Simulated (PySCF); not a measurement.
Correlation energy of At²⁺ (astatine, charge +2)

[Xe] 4f14 5d10 6s1 6p4, high-spin 4P determinant (an excited configuration). All numbers are calculated (PySCF 2.14, the spin-free X2C one-electron Hamiltonian (Gaussian nucleus), in aug-cc-pVTZ-DK3 (9s8p6d3f, 84 functions)). Frozen: [Xe] 4f14 5d10; 5 electrons correlated.

MP2 pair energies summed by pair of shells (mhartree):

```
 pair  energy  share (%)
6p-6p  -51.75       87.3
6s-6p   -7.52       12.7
```

Total MP2 correlation energy: -59.28 mhartree.

Same-spin part -14.55 and opposite-spin part -44.73 mhartree; SCS-MP2 scales them by 1/3 and 6/5 to -58.52 mhartree.

Spin-orbit coupling is strong in this species, so the high-spin LS determinant is a model state.
